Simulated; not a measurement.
Results of a calculation; reference values are marked as such.
Kr1.75+, configuration [Ar] 3d10 4s2 4p(up 2.75, down 1.5) (fractional occupations, a model configuration).

Code: a radial shooting solver on a logarithmic mesh with Libxc functionals. Model: non-relativistic Kohn-Sham, TPSS, spin-polarised, spherical densities, point nucleus; meta-GGA in the generalised Kohn-Sham scheme.

Energy parts (eV):
| part | energy |
|---|---|
| total | -74900.348 |
| kinetic | 74858.957 |
| electron-nucleus | -178311.454 |
| Hartree | 31130.991 |
| exchange-correlation | -2578.841 |

Orbitals (lengths in bohr, moments of r in powers of bohr; <r^-3> diverges for s and p1/2; r(max) is where P^2 peaks):
| orbital | occ. | eigenvalue (eV) | <r^2> | r(max) | <r^4> | <r^-3> |
|---|---|---|---|---|---|---|
| 1s up | 1 | -13942.09 | 0.002411 | 0.02804 | 0.00001476 | - |
| 1s down | 1 | -13941.98 | 0.002411 | 0.02804 | 0.00001476 | - |
| 2s up | 1 | -1832.076 | 0.04143 | 0.1580 | 0.002950 | - |
| 2s down | 1 | -1832.038 | 0.04143 | 0.1580 | 0.002950 | - |
| 2p up | 3 | -1657.695 | 0.03199 | 0.1251 | 0.002038 | 1388 |
| 2p down | 3 | -1657.604 | 0.03199 | 0.1251 | 0.002038 | 1388 |
| 3s up | 1 | -278.2010 | 0.3358 | 0.4760 | 0.1781 | - |
| 3s down | 1 | -278.0709 | 0.3358 | 0.4761 | 0.1779 | - |
| 3p up | 3 | -216.0570 | 0.3473 | 0.4670 | 0.2027 | 203.3 |
| 3p down | 3 | -215.9070 | 0.3471 | 0.4671 | 0.2021 | 203.3 |
| 3d up | 5 | -105.2875 | 0.3774 | 0.4112 | 0.3018 | 26.85 |
| 3d down | 5 | -105.1019 | 0.3758 | 0.4112 | 0.2980 | 26.89 |
| 4s up | 1 | -42.8956 | 2.685 | 1.346 | 11.06 | - |
| 4s down | 1 | -41.5111 | 2.693 | 1.343 | 11.21 | - |
| 4p up | 2.75 | -28.7402 | 3.540 | 1.494 | 20.12 | 20.21 |
| 4p down | 1.5 | -27.4188 | 3.602 | 1.498 | 21.06 | 20.08 |

The highest occupied level is 4p down at -27.419 eV. The density falls to 0.001 e/bohr^3 at r = 3.54 bohr. Summed over all electrons, <r^2> = 27.32 bohr^2, which gives a Langevin (diamagnetic) susceptibility term of -21.6 x 10^-6 cm^3/mol. Spin moment in Bohr magnetons: 1.25. Virial ratio -V/T = 2.00055. The spin density at the nucleus is -0.1332 e/bohr^3 (1s -0.0650, 2s 0.0584, 3s 0.1113, 4s -0.2380), a Fermi contact field of -6.98 T. The electron density at the nucleus is 3.227e+04 e/bohr^3.

Run time: the run behind this needed 0.19 s of wall time on one thread (processor not recorded).
